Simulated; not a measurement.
Values are calculated unless marked as measured or tabulated.
Fl, configuration [Rn] 5f14 6d10 7s2 7p2 (a chosen configuration; the ground configuration is not known).

Level of theory: scalar-relativistic Kohn-Sham, r2SCAN, spin-polarised, spherical densities, finite nucleus; open shells are filled with parallel spins first (spin-orbit coupling, left out, can overturn this in heavy ions); meta-GGA in the generalised Kohn-Sham scheme; Fermi nuclear charge, rms radius 6.1 fm (estimated from 0.836 A^(1/3) + 0.57 fm) (a radial shooting solver on a logarithmic mesh with Libxc functionals).

Energy parts (Ry):
total: -98474.6266
kinetic: 132489.0054
electron-nucleus: -264364.1353
Hartree: 34811.7250
exchange-correlation: -1411.2217

Orbitals (lengths in bohr, moments of r in powers of bohr; <r^-3> diverges for s and p1/2):
1s up: occ. 1; eigenvalue (Ry) -14848.68
1s down: occ. 1; eigenvalue (Ry) -14848.68
2s down: occ. 1; eigenvalue (Ry) -3053.928
2s up: occ. 1; eigenvalue (Ry) -3053.928
2p up: occ. 3; eigenvalue (Ry) -2263.198; <r^-3> 126800
2p down: occ. 3; eigenvalue (Ry) -2263.198; <r^-3> 126800
3s up: occ. 1; eigenvalue (Ry) -823.7975
3s down: occ. 1; eigenvalue (Ry) -823.7971
3p up: occ. 3; eigenvalue (Ry) -613.0194; <r^-3> 33710
3p down: occ. 3; eigenvalue (Ry) -613.0190; <r^-3> 33710
3d up: occ. 5; eigenvalue (Ry) -489.5913; <r^-3> 2865
3d down: occ. 5; eigenvalue (Ry) -489.5910; <r^-3> 2865
4s up: occ. 1; eigenvalue (Ry) -238.3028
4s down: occ. 1; eigenvalue (Ry) -238.3021
4p up: occ. 3; eigenvalue (Ry) -170.0674; <r^-3> 9883
4p down: occ. 3; eigenvalue (Ry) -170.0668; <r^-3> 9883
4d up: occ. 5; eigenvalue (Ry) -122.9567; <r^-3> 795.0
4d down: occ. 5; eigenvalue (Ry) -122.9561; <r^-3> 795.0
4f up: occ. 7; eigenvalue (Ry) -79.95082; <r^-3> 186.1
4f down: occ. 7; eigenvalue (Ry) -79.95020; <r^-3> 186.1
5s up: occ. 1; eigenvalue (Ry) -63.10304
5s down: occ. 1; eigenvalue (Ry) -63.10111
5p up: occ. 3; eigenvalue (Ry) -40.46523; <r^-3> 2826
5p down: occ. 3; eigenvalue (Ry) -40.46388; <r^-3> 2826
5d up: occ. 5; eigenvalue (Ry) -23.15303; <r^-3> 203.5
5d down: occ. 5; eigenvalue (Ry) -23.15142; <r^-3> 203.5
6s up: occ. 1; eigenvalue (Ry) -12.08577
6s down: occ. 1; eigenvalue (Ry) -12.08071
5f up: occ. 7; eigenvalue (Ry) -7.33601; <r^-3> 35.85
5f down: occ. 7; eigenvalue (Ry) -7.33359; <r^-3> 35.85
6p up: occ. 3; eigenvalue (Ry) -5.81804; <r^-3> 590.3
6p down: occ. 3; eigenvalue (Ry) -5.81797; <r^-3> 589.4
6d up: occ. 5; eigenvalue (Ry) -1.29803; <r^-3> 26.00
6d down: occ. 5; eigenvalue (Ry) -1.28476; <r^-3> 26.54
7s up: occ. 1; eigenvalue (Ry) -1.19938
7s down: occ. 1; eigenvalue (Ry) -1.12697
7p up: occ. 2; eigenvalue (Ry) -0.28364; <r^-3> 42.41

The highest occupied level is 7p up at -3.859 eV. Spin moment in Bohr magnetons: 2. Summed over all electrons, <r^2> = 92.02 bohr^2, which gives a Langevin (diamagnetic) susceptibility term of -72.9 x 10^-6 cm^3/mol. The electron density at the nucleus is 4.886e+07 e/bohr^3 (large components only).

Cost: the run behind this needed 0.29 s of wall time on one thread (processor not recorded).
